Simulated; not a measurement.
The numbers below are computed, except where a source is named.
All-electron atom: Hg+ in [Xe] 4f14 5d7.5 6s2 6p1.5 (fractional occupations, a model configuration).

Level of theory: Dirac Kohn-Sham, LDA (Slater exchange, Perdew-Wang correlation), spin-unpolarised, spherical densities, finite nucleus; open shells are shared between the two j in proportion to 2j + 1; Fermi nuclear charge, rms radius 5.4648 fm (a radial shooting solver on a logarithmic mesh with Libxc functionals).

Energy parts (hartree):
| part | energy |
|---|---|
| total | -19645.1638 |
| kinetic | 22641.5106 |
| electron-nucleus | -49497.8186 |
| Hartree | 7572.9971 |
| exchange-correlation | -361.8529 |

Orbitals (lengths in bohr, moments of r in powers of bohr; r(max) is where P^2 peaks):
orbital  occ.  eigenvalue (hartree)   r(max)  small-component weight
1s1/2       2             -3048.412  0.01023                9.24e-02
2s1/2       2             -540.5937  0.05941                2.12e-02
2p1/2       2             -519.0461  0.04362                2.13e-02
2p3/2       4             -447.5517  0.05112                1.89e-02
3s1/2       2             -128.8632   0.1672                7.10e-03
3p1/2       2             -119.0913   0.1558                7.06e-03
3p3/2       4             -103.2586   0.1711                6.35e-03
3d3/2       4             -86.94981   0.1330                6.24e-03
3d5/2       6             -83.55394   0.1371                6.05e-03
4s1/2       2             -28.91829   0.3764                2.43e-03
4p1/2       2             -24.72173   0.3742                2.33e-03
4p3/2       4             -20.88897   0.4055                2.06e-03
4d3/2       4             -13.99779   0.3976                1.86e-03
4d5/2       6             -13.28297   0.4072                1.79e-03
5s1/2       2              -5.10666   0.8267                6.34e-04
4f5/2       6              -4.40235   0.3636                1.42e-03
4f7/2       8              -4.24790   0.3682                1.39e-03
5p1/2       2              -3.70406   0.8695                5.51e-04
5p3/2       4              -3.00910   0.9474                4.68e-04
5d3/2       3              -1.08100    1.117                2.89e-04
5d5/2     4.5              -1.00134    1.150                2.71e-04
6s1/2       2              -0.72113    2.019                1.03e-04
6p1/2     0.5              -0.43823    2.375                6.83e-05
6p3/2       1              -0.37116    2.643                5.53e-05

The highest occupied level is 6p3/2 at -10.100 eV. Summed over all electrons, <r^2> = 61.16 bohr^2, which gives a Langevin (diamagnetic) susceptibility term of -48.4 x 10^-6 cm^3/mol. The electron density at the nucleus is 2.314e+06 e/bohr^3. The density falls to 0.001 e/bohr^3 at r = 4.41 bohr.

Cost: the calculation behind this took 0.15 s of wall time on one thread (processor not recorded).
